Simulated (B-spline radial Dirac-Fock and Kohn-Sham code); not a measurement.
X-ray scattering factor of Po⁸²⁺

System: Po⁸²⁺ in the configuration 1s2.

Calculated with a radial atomic solver, using configuration-average Dirac-Fock orbitals. f₀ is the Fourier transform of the spherical electron density, S the Waller-Hartree incoherent function, and s = sin θ/λ. The electron scattering factor follows from the Mott-Bethe formula f_e = 0.023934 Å⁻¹·(Z − f₀)/s².

| s (Å⁻¹) | f₀ | S | f_e (Å) |
| --- | --- | --- | --- |
| 0 | 2.000 | 0.000 | – |
| 0.05 | 2.000 | 0.000 | 785.035 |
| 0.1 | 2.000 | 0.000 | 196.259 |
| 0.15 | 2.000 | 0.000 | 87.226 |
| 0.2 | 2.000 | 0.000 | 49.065 |
| 0.25 | 2.000 | 0.001 | 31.402 |
| 0.3 | 2.000 | 0.001 | 21.807 |
| 0.35 | 1.999 | 0.001 | 16.021 |
| 0.4 | 1.999 | 0.002 | 12.266 |
| 0.45 | 1.999 | 0.002 | 9.692 |
| 0.5 | 1.999 | 0.002 | 7.850 |
| 0.6 | 1.998 | 0.004 | 5.452 |
| 0.7 | 1.998 | 0.005 | 4.005 |
| 0.8 | 1.997 | 0.006 | 3.067 |
| 0.9 | 1.996 | 0.008 | 2.423 |
| 1 | 1.995 | 0.010 | 1.963 |
| 1.1 | 1.994 | 0.012 | 1.622 |
| 1.2 | 1.993 | 0.014 | 1.363 |
| 1.4 | 1.990 | 0.019 | 1.001 |
| 1.6 | 1.988 | 0.025 | 0.767 |
| 1.8 | 1.984 | 0.031 | 0.606 |
| 2 | 1.981 | 0.039 | 0.491 |
| 2.5 | 1.970 | 0.060 | 0.314 |
| 3 | 1.957 | 0.085 | 0.218 |
| 3.5 | 1.942 | 0.115 | 0.160 |
| 4 | 1.924 | 0.149 | 0.123 |
| 5 | 1.884 | 0.226 | 0.079 |
| 6 | 1.836 | 0.314 | 0.055 |

f₀ starts at the number of electrons, 2. The sum of ⟨r²⟩ over the electrons is 0.0006632 bohr². For an ion f_e diverges as s goes to zero, because of the net charge.
